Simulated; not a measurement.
Program: an electronic-structure code.

input.yaml

```yaml
crystal:
  lattice:
    - [6.82, 0.0, 0.0]
    - [-3.41, 5.906293, 0.0]
    - [0.0, 0.0, 13.9]
  atoms:
    - { symbol: Ti, position: [0.02065235, 0.02423159, 0.16118808] }
    - { symbol: S, position: [0.33489313, 0.1766898, 0.26289415] }
    - { symbol: S, position: [0.17351548, 0.33852837, 0.05991228] }
    - { symbol: Ti, position: [-0.00893346, 0.50913861, 0.16133508] }
    - { symbol: S, position: [0.34416336, 0.67969765, 0.26301162] }
    - { symbol: S, position: [0.17300345, 0.84275982, 0.06127028] }
    - { symbol: Ti, position: [0.50538204, -0.0060063, 0.16191564] }
    - { symbol: S, position: [0.83953788, 0.17591972, 0.26157627] }
    - { symbol: S, position: [0.67636916, 0.34785868, 0.06004614] }
    - { symbol: Ti, position: [0.5058627, 0.50900641, 0.16147168] }
    - { symbol: S, position: [0.83766097, 0.67024895, 0.26276927] }
    - { symbol: S, position: [0.66710528, 0.84142191, 0.06019303] }
    - { symbol: "N", position: [0.04257517, 0.36845752, 0.52583537] }
    - { symbol: "N", position: [0.21996949, 0.41187848, 0.51643692] }
basis:
  ecutwfc: 420.0
kpoints:
  mp_grid: { grid: [3, 3, 1] }
hamiltonian:
  xc: pbesol
scf:
  occupations: { method: gaussian, width: 0.1 }
  lower_state_search: "off"
  max_iter: 67
neb:
  images: 3
  f_tol: 0.05
  max_iterations: 8
  order_check: false
  spring: 50.0
  optimiser: fire
  final_atoms:
    - { symbol: Ti, position_ang: [0.0498039, -0.0009919, 0.15795772] }
    - { symbol: S, position_ang: [0.35157838, 0.12243237, 0.27442667] }
    - { symbol: S, position_ang: [0.2011275, 0.3616289, 0.08854002] }
    - { symbol: Ti, position_ang: [-0.01261065, 0.49440521, 0.17802616] }
    - { symbol: S, position_ang: [0.25716896, 0.60466481, 0.3205899] }
    - { symbol: S, position_ang: [0.19115979, 0.82418667, 0.06334184] }
    - { symbol: Ti, position_ang: [0.52801531, 0.04299273, 0.15329517] }
    - { symbol: S, position_ang: [0.84524968, 0.12978845, 0.26561932] }
    - { symbol: S, position_ang: [0.68231373, 0.36491815, 0.06911823] }
    - { symbol: Ti, position_ang: [0.50569288, 0.50570014, 0.20584718] }
    - { symbol: S, position_ang: [0.8873398, 0.71432771, 0.27497791] }
    - { symbol: S, position_ang: [0.67356748, 0.82501719, 0.09225244] }
    - { symbol: "N", position_ang: [-0.02386816, 0.38952024, 0.31473383] }
    - { symbol: "N", position_ang: [0.44679486, 0.53807625, 0.33479878] }
```

Run as:

```bash
$ dft run input.yaml --threads 2 --pin off --max-ram 5120MiB --backend cpu --events-out ev --progress --plain --runs-dir out
```

Q: What does the program answer?

A: The input was rejected before any iteration.

```
Error: 14 input errors — fix all and re-run
  1. invalid value for `neb.final_atoms`: atom 0 takes position alone, and under basis.gaussian position_ang alone
  2. invalid value for `neb.final_atoms`: atom 1 takes position alone, and under basis.gaussian position_ang alone
  3. invalid value for `neb.final_atoms`: atom 2 takes position alone, and under basis.gaussian position_ang alone
  4. invalid value for `neb.final_atoms`: atom 3 takes position alone, and under basis.gaussian position_ang alone
  5. invalid value for `neb.final_atoms`: atom 4 takes position alone, and under basis.gaussian position_ang alone
  6. invalid value for `neb.final_atoms`: atom 5 takes position alone, and under basis.gaussian position_ang alone
  7. invalid value for `neb.final_atoms`: atom 6 takes position alone, and under basis.gaussian position_ang alone
[...]
 12. invalid value for `neb.final_atoms`: atom 11 takes position alone, and under basis.gaussian position_ang alone
 13. invalid value for `neb.final_atoms`: atom 12 takes position alone, and under basis.gaussian position_ang alone
 14. invalid value for `neb.final_atoms`: atom 13 takes position alone, and under basis.gaussian position_ang alone
```

Timing: the PBEsol path search behind this (14 atoms in its input) lasted 0.02 s of wall time on 2 threads of Intel Xeon 6975P-C (Granite Rapids). The host was shared with other jobs. The program was a development build.
